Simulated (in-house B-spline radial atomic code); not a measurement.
Po IV (Po3+): [Xe] 4f14 5d10 6s2 6p1

Level of theory: Dirac-Kohn-Sham PBE0, spherical fractional occupations, Fermi nucleus of rms radius 5.5628 fm; calculated with a radial B-spline atomic code at the basis-set limit.

Effective charges: Z_r = [3n² - l(l+1)]/(2<r>) from the radius, Z_e = n√(-2ε) from the energy, and Slater's rules. Values are occupation-weighted means over j. An effective charge above Z reflects the relativistic contraction of the inner shells.

| shell | electrons | ε (eV) | <r> (bohr) | Z_r | Z_e | Slater |
| --- | --- | --- | --- | --- | --- | --- |
| 1s | 2 | -93240 | 0.01554 | 96.52 | 82.78 | 83.70 |
| 2s | 2 | -16880 | 0.06467 | 92.78 | 70.45 | 79.85 |
| 2p | 6 | -14588 | 0.05904 | 84.69 | 65.49 | 79.85 |
| 3s | 2 | -4137.5 | 0.1681 | 80.32 | 52.32 | 72.75 |
| 3p | 6 | -3471.2 | 0.1698 | 73.62 | 47.92 | 72.75 |
| 3d | 10 | -2730.5 | 0.1551 | 67.68 | 42.50 | 62.85 |
| 4s | 2 | -995.15 | 0.3699 | 64.88 | 34.21 | 56.25 |
| 4p | 6 | -772.93 | 0.3934 | 58.47 | 30.15 | 56.25 |
| 4d | 10 | -499.33 | 0.4142 | 50.70 | 24.23 | 44.85 |
| 4f | 14 | -209.23 | 0.4291 | 41.95 | 15.69 | 33.45 |
| 5s | 2 | -207.25 | 0.8121 | 46.17 | 19.51 | 26.35 |
| 5p | 6 | -142.53 | 0.9186 | 39.74 | 16.18 | 26.35 |
| 5d | 10 | -64.796 | 1.162 | 29.69 | 10.91 | 12.85 |
| 6s | 2 | -44.85 | 1.934 | 27.92 | 10.89 | 8.00 |
| 6p | 1 | -29.515 | 2.378 | 22.29 | 8.84 | 8.00 |

The least bound orbital is 6p3/2 at -28.32 eV, and it is also the most diffuse (<r> = 2.452 bohr).

Spin-orbit splittings of the orbital energies (j = l + 1/2 above j = l - 1/2 when positive): 2p 2457 eV, 3p 553.7 eV, 3d 116.7 eV, 4p 137.8 eV, 4d 25.79 eV, 4f 6.027 eV, 5p 27.34 eV, 5d 3.533 eV, 6p 3.58 eV.

For the 1s electron the small component carries 10.3 % of the norm, the zero-frequency Breit interaction raises the level by 373 eV, self-energy by 244.6 eV, and vacuum polarisation lowers it by 53.82 eV.

The density falls to 0.001 bohr⁻³ at 3.696 bohr; Σ<r²> = 44.362 bohr² gives, by the non-relativistic formula and without the paramagnetism of open shells, a Langevin diamagnetic susceptibility of -35.13×10⁻⁶ cm³/mol.

Caution: exact exchange at fractional occupations of open shells leaves self-interaction of up to several eV.

Timing: the run behind this took 2.7 s (wall time) on one thread (processor not recorded).
